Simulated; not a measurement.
Results of a calculation; reference values are marked as such.
Sg2+, 104 electrons, occupied as [Rn] 5f14 6d3 7s1 (the NIST ground configuration).

Level of theory: scalar-relativistic Kohn-Sham, PBE, spin-polarised, spherical densities, finite nucleus; open shells are filled with parallel spins first (spin-orbit coupling, left out, can overturn this in heavy ions); Fermi nuclear charge, rms radius 5.97 fm (estimated from 0.836 A^(1/3) + 0.57 fm) (a radial shooting solver on a logarithmic mesh with Libxc functionals).

Energy parts (eV):
part                       energy
total                 -1100797.22
kinetic                1394538.77
electron-nucleus      -2876069.70
Hartree                 397434.22
exchange-correlation    -16700.52

Orbitals (lengths in bohr, moments of r in powers of bohr):
\begin{tabular}{lrrr}
orbital & occ. & eigenvalue (eV) & <r> \\ \hline
1s up & 1 & -165718.7 & 0.01087 \\
1s down & 1 & -165718.7 & 0.01087 \\
2s up & 1 & -32862.79 & 0.04558 \\
2s down & 1 & -32862.71 & 0.04558 \\
2p up & 3 & -25620.45 & 0.04466 \\
2p down & 3 & -25620.38 & 0.04466 \\
3s up & 1 & -8676.278 & 0.1184 \\
3s down & 1 & -8676.254 & 0.1184 \\
3p up & 3 & -6726.019 & 0.1263 \\
3p down & 3 & -6725.995 & 0.1263 \\
3d up & 5 & -5397.840 & 0.1159 \\
3d down & 5 & -5397.791 & 0.1159 \\
4s up & 1 & -2406.346 & 0.2530 \\
4s down & 1 & -2406.283 & 0.2530 \\
4p up & 3 & -1773.512 & 0.2796 \\
4p down & 3 & -1773.453 & 0.2796 \\
4d up & 5 & -1267.332 & 0.2886 \\
4d down & 5 & -1267.262 & 0.2886 \\
4f up & 7 & -775.8729 & 0.2762 \\
4f down & 7 & -775.8078 & 0.2762 \\
5s up & 1 & -596.8657 & 0.5059 \\
5s down & 1 & -596.7200 & 0.5059 \\
5p up & 3 & -390.1303 & 0.5794 \\
5p down & 3 & -390.0058 & 0.5794 \\
5d up & 5 & -211.3694 & 0.6617 \\
5d down & 5 & -211.2404 & 0.6615 \\
5f up & 7 & -47.9230 & 0.8641 \\
5f down & 7 & -47.5168 & 0.8572 \\
6s up & 1 & -108.9100 & 1.082 \\
6s down & 1 & -108.1310 & 1.077 \\
6p up & 3 & -58.8916 & 1.369 \\
6p down & 3 & -57.2737 & 1.354 \\
6d up & 3 & -21.1472 & 2.053 \\
6d down & 0 & -18.5342 & 2.040 \\
7s up & 1 & -22.7227 & 2.633 \\
7s down & 0 & -19.9997 & 2.652 \\
\end{tabular}

The highest occupied level is 6d up at -21.147 eV. For comparison, the ionisation energy in NIST's Atomic Spectra Database is 25.8 eV (semi-empirical). In exact Kohn-Sham theory the highest level is minus the ionisation energy, but local and semilocal functionals leave it too shallow, through self-interaction and a potential that decays too fast; potentials with the right tail come closer. The spin density at the nucleus is 903.6 e/bohr^3 (1s 2.8, 2s -3.5, 3s 2.1, 4s 2.4, 5s 1.8, 6s -95.0, 7s 993.1). Summed over all electrons, <r^2> = 60.58 bohr^2, which gives a Langevin (diamagnetic) susceptibility term of -48 x 10^-6 cm^3/mol. The electron density at the nucleus is 2.341e+07 e/bohr^3 (large components only). Spin moment in Bohr magnetons: 4. The density falls to 0.001 e/bohr^3 at r = 4.05 bohr.

The calculation behind this took 0.39 s of wall time on one thread (processor not recorded).
